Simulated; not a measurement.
Consider the formal exchange of groups at the Si–F bond: `C#C[SiH](O)F` + `[CH3][AlH2]` → `C#C[SiH](O)[AlH][CH3]` + H–F.

Program: an electronic-structure code. Geometries: PBE0-D4/def2-TZVP. ΔE: electronic, gas phase. CCSD(T)/CBS is the MP2 limit (def2-TZVPP, def2-QZVPP) plus CCSD(T) − MP2 in def2-TZVPP, frozen cores. This one scheme is used for every species. One conformer a species, not always the lowest.

```tsv
level	ΔE (kcal/mol)
SCS-MP2/def2-TZVPP	41.0
SCS-MP2/def2-QZVPP	41.0
```

What does CCSD(T)/CBS give? (An estimate is asked.)

The calculation gave: +38.3 kcal/mol. The listed levels differ from it by 2.7, 2.7 kcal/mol.

Largest T1 diagnostic among the species: 0.013.

In def2-TZVPP, CCSD(T) changes the Hartree–Fock value by −7.6 kcal/mol (the triples alone add −1.0 kcal/mol) and MP2 changes it by −6.5 kcal/mol. From PBE to PBE0 (25 % exact exchange), in def2-TZVPP and without D4, ΔE moves by +1.4 kcal/mol. The D4 term adds −1.9 kcal/mol with B3LYP and −1.2 kcal/mol with PBE0; it sums over pairs of atoms, weighted by their polarisabilities, and B3LYP, whose exchange is more repulsive, gets the larger term.

B3LYP here is the variant with VWN-RPA as its local correlation; programs differ in this.

CCSD(T)/CBS has its own doubt, a few kJ/mol and more with outer-core shells, so smaller differences from it don't rank the levels.

Wall times of runs on species here (2 to 13 atoms): PBE0-D4/def2-TZVPP single point (4 runs), 0.15 to 4.3 s each on 2 to 4 threads; CCSD(T)/def2-QZVPP single point (2 runs), 0.75 s to 6.2 min each on 2 threads. They ran on Arm Neoverse V1 or Arm Neoverse V2 (where recorded). Some hosts were shared, so the times are rough. The program was a development build.
